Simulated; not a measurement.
# Ligand exchange: SnH2(CH3)Cl + Si(CH3)(SiH3)Cl2 → SnH2(CH3)(SiH3) + Si(CH3)Cl3

Gas-phase species: SnH2(CH3)Cl, singlet; Si(CH3)(SiH3)Cl2, singlet; SnH2(CH3)(SiH3), singlet; Si(CH3)Cl3 (methyltrichlorosilane), singlet. The partners trade Cl for SiH3: Sn–Cl and Si–SiH3 bonds give way to Sn–SiH3 and Si–Cl.

Shapes, held fixed at every level: PBE0-D4/def2-TZVP. Programs: an electronic-structure code. The zero-point and thermal change to 298 K, harmonic and unscaled (PBE0-D4/def2-TZVP), is -0.2 kJ/mol.

| level | kind | ΔH(298 K) (kJ/mol) | less CCSD(T)/def2-TZVPP |
| --- | --- | --- | --- |
| HF/def2-TZVPP | Hartree–Fock | -16.5 | +13.7 |
| SPW92/def2-TZVPP | LDA | -34.9 | -4.7 |
| wB97M-V/def2-TZVPP | range-separated hybrid | -31.8 | -1.6 |
| MP2/def2-SVP | perturbation theory | -32.9 | -2.7 |
| CCSD/def2-SVP | coupled cluster or CI | -29.7 | +0.5 |
| CCSD/def2-TZVPP | coupled cluster or CI | -29.2 | +1.0 |
| CCSD(T)/def2-TZVPP | coupled cluster or CI | -30.2 | 0.0 |

The highest level, CCSD(T)/def2-TZVPP, gives ΔH(298 K) = -30.2 kJ/mol; the levels span -34.9 to -16.5. The column of differences is taken from that level and isn't an error. No measured value is set beside it here. For atoms past krypton def2 sets carry core potentials with scalar relativity. Outer-core shells of Sn are correlated, in sets that cover them unevenly.

Timing: 20 timed runs behind this (inputs of 8 to 11 atoms) needed 0.9 s to 3.5 min of wall time each (median 12 s), on 2 to 4 threads (processor not recorded). For example: CCSD(T)/def2-SVP single point (4 runs), 2.1 to 5.5 s each; PBE0-D4/def2-TZVP vibrational analysis (4 runs), 74 s to 3.2 min each. The times give a sense of scale, and aren't a controlled comparison. The program was a development build.
